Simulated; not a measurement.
Se XXII, 13 electrons, occupied as [Ne] 3s2 3p1. Method: Dirac Kohn-Sham, PBE, spin-unpolarised, spherical densities, point nucleus; open shells are shared between the two j in proportion to 2j + 1; computed with a radial shooting solver on a logarithmic mesh with Libxc functionals.

Normalised radial functions P(r) = r R(r) (large component), r in bohr:

```
   r/bohr * 3s1/2 (the largest magnitude, 1.66, reaches the edge; | marks zero)
 0.002865                             |  *
 0.003556                             |  *
 0.004449                             |   *
 0.005566                             |    *
 0.006908                             |     *
 0.008642                             |      *
  0.01081                             |      *
  0.01342                             |       *
  0.01679                             |        *
  0.02083                             |        *
  0.02607                             |        *
  0.03261                             |       *
  0.04047                             |     *
  0.05063                             | *
  0.06335                          *  |
  0.07862                     *       |
  0.09836                *            |
   0.1221             *               |
   0.1527              *              |
   0.1911                    *        |
   0.2371                             |*
   0.2967                             |             *
   0.3682                             |                      *
   0.4606                             |                          *
   0.5763                             |                      *
   0.7153                             |              *
   0.8948                             |      *
    1.119                             | *
    1.389                             *
```

3s1/2: eigenvalue -921.62 eV, 2 radial nodes at r = 0.0565, 0.232 bohr, <r> = 0.484 bohr, 90 % of the charge inside 0.702 bohr.

Run time: the run behind this needed 0.06 s of wall time on one thread (processor not recorded).
